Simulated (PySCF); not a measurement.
Telling isomers of C₆H₁₁OP apart by NMR

[PySCF: coordinates at the GFN2-xTB level; shielding tensors at PBE0/pcSseg-1 (GIAO); fast rotation and ring inversion assumed for equivalent nuclei; one computed conformer; relativity neglected; gas phase]

Scale: ¹H (σ = 31.72 ppm) and ¹³C (σ = 186.93 ppm) against TMS (reference shieldings calculated alike). Splittings of carbon signals by F and P are missing where no couplings were computed. Where no couplings were computed, multiplicities follow the n + 1 count of equivalent neighbours, and m marks all less simple cases (inequivalent or close neighbours, rings, F or P nearby). Shifts are as computed. Against solution values, carbons near 30 ppm lie about +3 ppm off and those near 130 ppm about +5 ppm. Of 1211 compounds with measured shifts, 218 miss one by over three times the rms of a fit or turn the order of signals round; such compounds aren't used in these exercises.

(1) Tabulate the signals of `CCC(C)(C)P=C=O`, `CP1CCC(=O)CC1`, `CC1=C[P@]1(=O)C(C)C` and their relative energies.

(2) What is the quickest way to tell CCC(C)(C)P=C=O from CC1=C[P@]1(=O)C(C)C?

(3) What is the quickest way to tell CCC(C)(C)P=C=O from CP1CCC(=O)CC1?

(4) What is the quickest way to tell CP1CCC(=O)CC1 from CC1=C[P@]1(=O)C(C)C?

## Answers

(1) 
```json
{"SMILES": "CCC(C)(C)P=C=O", "carbon types": "2×C 1×CH2 3×CH3", "δC": "223.3, 45.4, 41.9, 36.8, 14.5", "δH": "1.59 (m, 6H), 1.50 (m, 2H), 1.21 (t, 3H)", "E rel. (kcal/mol)": "19.0"}
{"SMILES": "CP1CCC(=O)CC1", "carbon types": "1×C 4×CH2 1×CH3", "δC": "214.6, 43.1, 36.5, 17.2", "δH": "2.51 (m, 4H), 1.77 (m, 4H), 1.10 (m, 3H)", "E rel. (kcal/mol)": "0.0"}
{"SMILES": "CC1=C[P@]1(=O)C(C)C", "carbon types": "1×C 2×CH 3×CH3", "δC": "186.2, 163.9, 43.5, 19.8, 19.7, 19.1", "δH": "8.92 (m, 1H), 2.49 (m, 3H), 1.56 (m, 3H), 1.55 (m, 3H), 1.22 (m, 1H)", "E rel. (kcal/mol)": "34.7"}
```

Energies are electronic energies at PBE0/pcSseg-1 on these geometries, without zero-point or thermal terms, each for the one conformer computed, which needn't be the lowest.

(2) Count the carbon signals: 5 against 6. The first has a fully substituted sp3 carbon bonded to P (C) at 45.4 ppm, the second an alkene CH at 163.9 ppm. Their most deshielded carbons lie at 223.3 and 186.2 ppm. In the proton spectra the most deshielded non-exchanging signals are 1.59 (m, 6H) and 8.92 (m, 1H).

(3) Count the carbon signals: 5 against 4. The first has a fully substituted sp3 carbon bonded to P (C) at 45.4 ppm, the second a ketone carbonyl carbon (C) at 214.6 ppm. Their most deshielded carbons lie at 223.3 and 214.6 ppm. In the proton spectra the most deshielded non-exchanging signals are 1.59 (m, 6H) and 2.51 (m, 4H).

(4) Count the carbon signals: 4 against 6. The first has an sp3 CH2 α to a carbonyl at 43.1 ppm, the second an alkene CH at 163.9 ppm. Their most deshielded carbons lie at 214.6 and 186.2 ppm. In the proton spectra the most deshielded non-exchanging signals are 2.51 (m, 4H) and 8.92 (m, 1H).

Time and hardware: 3 timed runs behind this (PBE0/pcSseg-1 NMR shielding; inputs of 19 atoms) took 55 s to 2.1 min of wall time each, on one thread of Arm Neoverse N1 (where recorded). Some hosts were shared, so the times are rough.
